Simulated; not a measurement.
Consider the substitution at a C–N bond: `C/N=C(/O)Cl` + `N[Si](O)(F)Cl` → `CO[Si](N)(F)Cl` + `N=C(O)Cl`.

Gas-phase electronic energies from the program, PBE0-D4/def2-TZVP geometries. CBS: MP2 limit from def2 TZ/QZ plus the TZ coupled-cluster correction, frozen cores. DFT in def2-TZVPP. One conformer a species, not always the lowest.

Task: Is it downhill or uphill in electronic energy at CCSD(T)/CBS, and by how much? (Best estimate.)

Result: the program gave: Uphill: ΔE = +7.5 kcal/mol.

Task: What do these levels give: B97M-V, ωB97M-V, RPA@PBE/def2-TZVPP, CCSD/def2-SVP, HF/def2-TZVPP, HF/def2-QZVPP? (Best estimate.)

Result: the program gave: B97M-V 6.9, ωB97M-V 6.4, RPA@PBE/def2-TZVPP 5.8, CCSD/def2-SVP 5.3, HF/def2-TZVPP 3.9, HF/def2-QZVPP 3.9 kcal/mol.

Largest T1 diagnostic among the species: 0.013.

At CCSD(T), def2-SVP lies −1.9 kcal/mol from the extrapolated value and def2-TZVPP −0.4 kcal/mol. Leaving LDA and LC-ωPBE aside and taking each functional with its dispersion term where it has one, the values, not all of them listed here, spread over 2.2 kcal/mol, from BHLYP-D4 to PBE-QIDH. LDA lies +1.5 kcal/mol from PBE without D4.

Wall-clock times of runs on species here (6 to 11 atoms): LC-wPBE/def2-TZVPP single point (4 runs), 1.8 to 3.9 s each; CCSD(T)/def2-TZVPP single point (4 runs), 30 s to 4.6 min each. They ran on 2 to 4 threads of various AMD EPYC and Arm Neoverse processors. The hosts were shared with other jobs. The program was a development build.
